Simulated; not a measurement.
`BSC(O)O` → `COB(O)S`  (isomerisation)

Gas-phase electronic energies from the program, PBE0-D4/def2-TZVP geometries. CBS: MP2 limit from def2 TZ/QZ plus the TZ coupled-cluster correction, frozen cores. This one scheme is used for every species. One conformer a species, not always the lowest.

```
  species  SCS-MP2/def2-QZVPP energy (Eh)
`BSC(O)O`                      -613.84114
`COB(O)S`                      -613.96859
```

Question: Work out ΔE.

Answer: ΔE = (-613.96859) − (-613.84114) = -0.12745 Eh = -334.6 kJ/mol. CCSD(T)/CBS gives -328.7 kJ/mol.

Largest T1 diagnostic among the species: 0.014.

From PBE to PBE0 (25 % exact exchange), in def2-TZVPP and without D4, ΔE moves by −11.9 kJ/mol. In def2-TZVPP, CCSD(T) changes the Hartree–Fock value by +18.9 kJ/mol (the triples alone add +5.7 kJ/mol) and MP2 changes it by +13.6 kJ/mol.

Wall-clock times of runs on species here: CCSD(T)/def2-TZVPP single point (2 runs), 12 s to 2 min each. They ran on 2 to 4 threads of AMD EPYC 7R13 or Arm Neoverse V1, plus one NVIDIA H100 GPU for one of the runs. Shared hosts and GPUs; development build.
